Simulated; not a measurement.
Relaxation of C2H7NSi (intended: SMILES [H]/N=C\[SiH2]C; torsions set: N2-C3-Si4-C5 = 180 deg, C3-Si4-C5-H9 = 180 deg). Method: PBE/def2-TZVP, restricted.

Input:
```yaml
crystal:
  periodic: [false, false, false]
  atoms:
    - { symbol: H, position_ang: [1.7618, 2.1993, -0.6962] }
    - { symbol: N, position_ang: [1.8779, 1.2892, -1.1659] }
    - { symbol: C, position_ang: [1.1215, 0.29, -0.8897] }
    - { symbol: Si, position_ang: [-0.2237, 0.4262, 0.3717] }
    - { symbol: C, position_ang: [-1.1167, -1.207, 0.5148] }
    - { symbol: H, position_ang: [1.2719, -0.6539, -1.4015] }
    - { symbol: H, position_ang: [0.3616, 0.777, 1.674] }
    - { symbol: H, position_ang: [-1.1747, 1.4705, -0.0368] }
    - { symbol: H, position_ang: [-1.9231, -1.1231, 1.272] }
    - { symbol: H, position_ang: [-1.5575, -1.4745, -0.4674] }
    - { symbol: H, position_ang: [-0.3989, -1.9938, 0.825] }
basis:
  gaussian: { orbitals: def2-TZVP }
hamiltonian:
  xc: pbe
magnetization:
  spin_polarized: false
relax:
  f_tol: 0.004
  max_steps: 150
  escape_saddle: false
```

Output:

```
[...]
integrals: 0.08 GiB planned
1075 factors; their error is unknown
mean field: 0.61 GiB planned
mean field evaluation 1: about -11533.6385 eV, gradient 7.9e1 eV
mean field evaluation 2: about -11503.2853 eV, gradient 1.3e2 eV
mean field evaluation 4: about -11546.9461 eV, gradient 1.8e1 eV
mean field evaluation 8: about -11547.6390 eV, gradient 7.7e-2 eV
mean field evaluation 16: about -11547.6123 eV, gradient 9.8e-5 eV
mean field -11547.61230919 eV, -424.3669251100 hartree, gradient 2.2e-5 eV, S^2 0.000000; 0 other end points of the search recorded, 0 dependent functions left out
the calculation of the forces begins
reference -11547.61235075 eV, -424.3669266374 hartree; 20, 20 occupied and 152, 152 virtual orbitals, 1075 factors
relax step   1: F+E_penalty+E_count = -11547.61230919 eV  Δ(F+E_penalty+E_count) = +0.000e0 eV  max|allowed force component| = 1.759e0 eV/Å  Δτ_max = 0.0000 Å  (29 SCF iters, accepted)
these checks for a lower state are left out or cut short: starts, cluster_reference, orbital_swaps, neighbouring_geometries, increment
integrals: 0.08 GiB planned
1075 factors; their error is unknown
mean field: 0.60 GiB planned
mean field -11547.77182071 eV, -424.3727870500 hartree, gradient 1.5e-5 eV, S^2 0.000000; 0 other end points of the search recorded, 0 dependent functions left out
the calculation of the forces begins
reference -11547.77186220 eV, -424.3727885750 hartree; 20, 20 occupied and 152, 152 virtual orbitals, 1075 factors
relax step   2: F+E_penalty+E_count = -11547.77182071 eV  Δ(F+E_penalty+E_count) = -1.595e-1 eV  max|allowed force component| = 6.266e-1 eV/Å  Δτ_max = 0.0939 Å  (32 SCF iters, accepted)
these checks for a lower state are left out or cut short: starts, cluster_reference, orbital_swaps, neighbouring_geometries, increment
integrals: 0.08 GiB planned
1075 factors; their error is unknown
mean field: 0.60 GiB planned
mean field evaluation 32: about -11547.8094 eV, gradient 1.5e-5 eV
mean field -11547.80941948 eV, -424.3741687794 hartree, gradient 1.5e-5 eV, S^2 0.000000; 0 other end points of the search recorded, 0 dependent functions left out
the calculation of the forces begins
reference -11547.80946098 eV, -424.3741703045 hartree; 20, 20 occupied and 152, 152 virtual orbitals, 1075 factors
relax step   3: F+E_penalty+E_count = -11547.80941948 eV  Δ(F+E_penalty+E_count) = -3.760e-2 eV  max|allowed force component| = 2.136e-1 eV/Å  Δτ_max = 0.0420 Å  (32 SCF iters, accepted)
these checks for a lower state are left out or cut short: starts, cluster_reference, orbital_swaps, neighbouring_geometries, increment
integrals: 0.08 GiB planned
1075 factors; their error is unknown
mean field: 0.60 GiB planned
mean field -11547.81069731 eV, -424.3742157389 hartree, gradient 1.5e-5 eV, S^2 0.000000; 0 other end points of the search recorded, 0 dependent functions left out
the calculation of the forces begins
reference -11547.81073871 eV, -424.3742172604 hartree; 20, 20 occupied and 152, 152 virtual orbitals, 1075 factors
relax step   4: F+E_penalty+E_count = -11547.81069731 eV  Δ(F+E_penalty+E_count) = -1.278e-3 eV  max|allowed force component| = 2.113e-1 eV/Å  Δτ_max = 0.0220 Å  (33 SCF iters, accepted)
these checks for a lower state are left out or cut short: starts, cluster_reference, orbital_swaps, neighbouring_geometries, increment
integrals: 0.08 GiB planned
1075 factors; their error is unknown
mean field: 0.60 GiB planned
mean field -11547.81136875 eV, -424.3742404139 hartree, gradient 1.5e-5 eV, S^2 0.000000; 0 other end points of the search recorded, 0 dependent functions left out
the calculation of the forces begins
reference -11547.81141020 eV, -424.3742419370 hartree; 20, 20 occupied and 152, 152 virtual orbitals, 1075 factors
relax step   5: F+E_penalty+E_count = -11547.81136875 eV  Δ(F+E_penalty+E_count) = -6.714e-4 eV  max|allowed force component| = 5.512e-2 eV/Å  Δτ_max = 0.0097 Å  (33 SCF iters, accepted)
these checks for a lower state are left out or cut short: starts, cluster_reference, orbital_swaps, neighbouring_geometries, increment
integrals: 0.08 GiB planned
1075 factors; their error is unknown
mean field: 0.60 GiB planned
mean field -11547.81193023 eV, -424.3742610477 hartree, gradient 1.5e-5 eV, S^2 0.000000; 0 other end points of the search recorded, 0 dependent functions left out
the calculation of the forces begins
reference -11547.81197168 eV, -424.3742625713 hartree; 20, 20 occupied and 152, 152 virtual orbitals, 1075 factors
relax step   6: F+E_penalty+E_count = -11547.81193023 eV  Δ(F+E_penalty+E_count) = -5.615e-4 eV  max|allowed force component| = 1.051e-2 eV/Å  Δτ_max = 0.0143 Å  (32 SCF iters, accepted)
these checks for a lower state are left out or cut short: starts, cluster_reference, orbital_swaps, neighbouring_geometries, increment
integrals: 0.08 GiB planned
1075 factors; their error is unknown
mean field: 0.60 GiB planned
mean field -11547.81194290 eV, -424.3742615136 hartree, gradient 1.5e-5 eV, S^2 0.000000; 0 other end points of the search recorded, 0 dependent functions left out
the calculation of the forces begins
reference -11547.81198436 eV, -424.3742630373 hartree; 20, 20 occupied and 152, 152 virtual orbitals, 1075 factors
relax step   7: F+E_penalty+E_count = -11547.81194290 eV  Δ(F+E_penalty+E_count) = -1.268e-5 eV  max|allowed force component| = 1.708e-3 eV/Å  Δτ_max = 0.0028 Å  (34 SCF iters, accepted)
integrals: 0.08 GiB planned
1075 factors; their error is unknown
mean field: 0.60 GiB planned
mean field evaluation 64: about -11547.8119 eV, gradient 1.6e-4 eV
mean field -11547.81194290 eV, -424.3742615136 hartree, gradient 1.5e-5 eV, S^2 0.000000; 1 other end points of the search recorded, 0 dependent functions left out
the calculation of the forces begins
reference -11547.81198436 eV, -424.3742630373 hartree; 20, 20 occupied and 152, 152 virtual orbitals, 1075 factors
Total energy: -11547.81198436 eV, -424.3742630373 hartree
Atom 0 at     1.737191     2.161500    -0.689356 Å, force     0.000352     0.000437    -0.000290 eV/Å
Atom 1 at     1.953860     1.304774    -1.228062 Å, force     0.000822     0.000692    -0.000309 eV/Å
Atom 2 at     1.166686     0.344926    -0.907315 Å, force    -0.000914    -0.000610     0.000401 eV/Å
Atom 3 at    -0.241249     0.413160     0.383595 Å, force    -0.000152     0.000128     0.000280 eV/Å
Atom 4 at    -1.145260    -1.228475     0.532115 Å, force    -0.000816    -0.001708    -0.000020 eV/Å
Atom 5 at     1.342145    -0.605695    -1.446815 Å, force     0.000103    -0.000442    -0.000082 eV/Å
Atom 6 at     0.368496     0.813004     1.693413 Å, force    -0.000111     0.000115     0.000045 eV/Å
Atom 7 at    -1.177472     1.508568    -0.029719 Å, force    -0.000033     0.000194     0.000147 eV/Å
Atom 8 at    -1.949892    -1.165401     1.278427 Å, force     0.000562     0.000053    -0.000357 eV/Å
Atom 9 at    -1.596232    -1.517343    -0.428256 Å, force     0.000290     0.000488     0.000354 eV/Å
Atom 10 at    -0.458172    -2.029118     0.841973 Å, force    -0.000102     0.000653    -0.000169 eV/Å
Dipole moment:    -0.357654    -0.214908     0.234313 e Å
```

Vibrations at the relaxed geometry, end of the output:

```
Atom 3 at    -0.241250     0.413160     0.383595 Å, force    -0.000144     0.000124     0.000270 eV/Å
Atom 4 at    -1.145260    -1.228475     0.532115 Å, force    -0.000825    -0.001708    -0.000008 eV/Å
Atom 5 at     1.342145    -0.605695    -1.446816 Å, force     0.000116    -0.000438    -0.000092 eV/Å
Atom 6 at     0.368496     0.813004     1.693412 Å, force    -0.000106     0.000114     0.000033 eV/Å
Atom 7 at    -1.177472     1.508568    -0.029719 Å, force    -0.000021     0.000190     0.000142 eV/Å
Atom 8 at    -1.949892    -1.165401     1.278428 Å, force     0.000562     0.000051    -0.000358 eV/Å
Atom 9 at    -1.596232    -1.517343    -0.428256 Å, force     0.000291     0.000489     0.000354 eV/Å
Atom 10 at    -0.458172    -2.029118     0.841973 Å, force    -0.000104     0.000657    -0.000170 eV/Å
Dipole moment:    -0.357653    -0.214908     0.234313 e Å
Vibrations: -80.27 140.38 145.97 322.91 406.27 554.42 604.91 695.32 728.86 743.44 853.35 865.05 910.61 1130.50 1186.19 1236.72 1367.12 1408.10 1409.08 1595.40 2144.40 2147.08 2928.04 2976.66 3056.88 3058.90 3265.18 cm⁻¹, zero-point energy 2.224384 eV
```

Outcome: the intended bonds are there; first-order saddle, 80i cm⁻¹. The symmetry of the start probably held the run here. Following the imaginary mode down leads 0.92 kcal/mol lower, to a minimum (same bonds; C1). Another start of this set ends 0.16 kcal/mol lower than that minimum (same bonds; Cs; another conformation, with a C–Si–C–N torsion of 0° against 121° in the C1 minimum). Bonds are judged by distance (1.2 times the sum of covalent radii, 1.32 for bridging hydrogen, 1.5 where pieces are held stiffly; atoms across a flat four-ring of two O, N, S or halogen bridges, and doubly bridged s-block atoms, are not joined).
